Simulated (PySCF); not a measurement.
Dipole moment (D) of eight silicon and germanium compounds: PBE beside r2SCAN, computed with PySCF for isolated molecules in the bases named; differences from unrounded values. The eight are the first of their class met in an unordered collection, after screening for sound electronic states; none was chosen by its value, except that the dipole had to exceed 0.05 D. Each molecule has one DFT geometry for both levels.

```json
[
 {"molecule": "C2H4FNOSi, SMILES [SiH2](CF)N=C=O", "basis": "def2-TZVP", "r2SCAN": "2.93", "PBE": "2.86", "difference": "-0.07"},
 {"molecule": "CH₇FOSi₂, SMILES [SiH2](F)[SiH2]CO", "basis": "def2-TZVP", "r2SCAN": "2.46", "PBE": "2.43", "difference": "-0.03"},
 {"molecule": "C₂H₅NOSi, SMILES N#CC[SiH2]O", "basis": "def2-TZVP", "r2SCAN": "4.69", "PBE": "4.57", "difference": "-0.12"},
 {"molecule": "CH5BrOSi, SMILES CO[SiH2]Br", "basis": "def2-TZVP", "r2SCAN": "1.47", "PBE": "1.41", "difference": "-0.05"},
 {"molecule": "Si(F)(OH)2(OMe) (CH5FO3Si), SMILES CO[Si](O)(O)F", "basis": "def2-TZVP", "r2SCAN": "0.37", "PBE": "0.34", "difference": "-0.02"},
 {"molecule": "C₃H₅NOSi, SMILES O[Si@@H]1C=CC=N1", "basis": "def2-TZVP", "r2SCAN": "2.79", "PBE": "2.69", "difference": "-0.10"},
 {"molecule": "Si(F)(Cl)2(vinyl) (C2H3Cl2FSi), SMILES C=C[Si](F)(Cl)Cl", "basis": "def2-TZVP", "r2SCAN": "2.29", "PBE": "2.21", "difference": "-0.08"},
 {"molecule": "Cl₂H₃NOSi, SMILES [Si](N)(O)(Cl)Cl", "basis": "def2-TZVP", "r2SCAN": "1.54", "PBE": "1.51", "difference": "-0.03"}
]
```

PBE lies below r2SCAN in 8 and above it in 0 of the eight; the mean signed difference is -0.06 and the largest -0.12 D.
